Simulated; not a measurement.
Isoelectronic series with 14 electrons, each ion in its NIST ground configuration. Method: scalar-relativistic Kohn-Sham, LDA (Slater exchange, Perdew-Wang correlation), spin-polarised, spherical densities, point nucleus; open shells are filled with parallel spins first (spin-orbit coupling, left out, can overturn this in heavy ions); computed with a radial shooting solver on a logarithmic mesh with Libxc functionals. Total energies (hartree) and mean radii <r> (bohr) (* marks an orbital that is empty in some or all of the ions):

| ion | configuration | E (hartree) | 3p down* | 3p up | 3s down |
|---|---|---|---|---|---|
| Si | [Ne] 3s2 3p2 | -288.84566 | 2.902 | 2.744 | 2.173 |
| Ti8+ | [Ne] 3s2 3p2 | -828.90160 | 0.9167 | 0.9115 | 0.9006 |
| Zn16+ | [Ne] 3s2 3p2 | -1662.34246 | 0.5690 | 0.5673 | 0.5779 |
| Sr24+ | [Ne] 3s2 3p2 | -2796.97694 | 0.4133 | 0.4125 | 0.4248 |
| Pd32+ | [Ne] 3s2 3p2 | -4244.23061 | 0.3240 | 0.3236 | 0.3345 |
| Xe40+ | [Ne] 3s2 3p2 | -6019.49313 | 0.2659 | 0.2656 | 0.2744 |
| Sm48+ | [Ne] 3s2 3p2 | -8143.0147 | 0.2248 | 0.2246 | 0.2313 |
| Yb56+ | [Ne] 3s2 3p2 | -10641.3159 | 0.1941 | 0.1940 | 0.1986 |
| Pt64+ | [Ne] 3s2 3p2 | -13549.4049 | 0.1703 | 0.1702 | 0.1728 |
| Rn72+ | [Ne] 3s2 3p2 | -16914.4012 | 0.1512 | 0.1511 | 0.1516 |
| Pu80+ | [Ne] 3s2 3p2 | -20801.8099 | 0.1355 | 0.1355 | 0.1338 |
| No88+ | [Ne] 3s2 3p2 | -25307.2912 | 0.1224 | 0.1223 | 0.1184 |
| Ds96+ | [Ne] 3s2 3p2 | -30581.3720 | 0.1111 | 0.1111 | 0.1047 |

Cost: 13 timed runs behind this took 0.11 to 0.14 s of wall time each (median 0.12 s), on one thread (processor not recorded).
